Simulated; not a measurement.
`C[CH2][SbH][SiH3]` + `N[CH2][GeH3]` → `[SiH3]N[CH2][GeH3]` + `C[CH2][SbH2]` at 600 K and 1 bar (cleavage of the Si–Sb bond).

Program: an electronic-structure code. Geometries: PBE0-D4/def2-TZVP. ΔE: electronic, gas phase. CCSD(T)/CBS adds triple-zeta CCSD(T) − MP2 to the extrapolated MP2 energy (def2 sets, frozen cores). Elements past krypton have def2 core potentials. For Ge, Sb outer-core shells are correlated without core-valence functions, which leaves a few kJ/mol of doubt a bond. Scalar relativity is left out up to krypton. Each species was taken in one conformer, which may not be the lowest.

```csv
species,CCSD(T)/CBS energy (Eh),H − E (kJ/mol),S (J/(mol·K))
`C[CH2][SbH][SiH3]`,-610.60798,325.0,488.5
`N[CH2][GeH3]`,-2173.05667,255.3,385.9
`[SiH3]N[CH2][GeH3]`,-2463.35379,313.4,477.7
`C[CH2][SbH2]`,-320.31453,256.5,390.4
```

H − E and S are ideal-gas, rigid-rotor, harmonic terms from PBE0-D4/def2-TZVP, for one conformer and one mirror image of each species. 1 Eh = 2625.50 kJ/mol, R = 8.31446 J/(mol·K).

By hand: ΔE, ΔH, ΔS and ΔG.

ΔE = (-2463.35379) + (-320.31453) − (-610.60798) − (-2173.05667) = -0.00367 Eh = -9.6 kJ/mol. Δ(H − E) = 313.4 + 256.5 − 325.0 − 255.3 = -10.4, so ΔH = -20.0 kJ/mol. ΔS = 477.7 + 390.4 − 488.5 − 385.9 = -6.3 J/(mol·K). ΔG = -20.0 − 600 × (-6.3)/1000 = -16.2 kJ/mol.

By hand: the equilibrium constant, and the temperature at which ΔG would vanish if ΔH and ΔS stayed fixed.

log₁₀ K = −ΔG/(RT ln 10) = 1.4. ΔG = 0 at ΔH/ΔS = 3175 K, far beyond where these terms or the molecules hold.

The number of gas molecules stays the same, so ΔS is small and ΔH decides. A doubt of 5 kJ/mol in ΔE shifts log₁₀ K by 0.4 here. Other conformers and mirror images would add mixing entropy, several J/(mol·K) or more a flexible species. Modes under 60 cm⁻¹, often nearly free rotors, make the harmonic entropy too high. These are equilibria of isolated gas molecules and say nothing of rates. Largest T1 diagnostic: 0.012 (customary marks: 0.02 for closed shells, 0.045 for open ones).

Wall-clock times of runs on species here (10 to 13 atoms): PBE0-D4/def2-TZVP relaxation (4 runs), 21 to 52 s each; PBE0-D4/def2-TZVP vibrational analysis (4 runs), 2 to 3.1 min each. They ran on 2 to 4 threads of various Arm Neoverse and Intel Xeon processors (where recorded). Some hosts were shared with other jobs. The program was a development build.
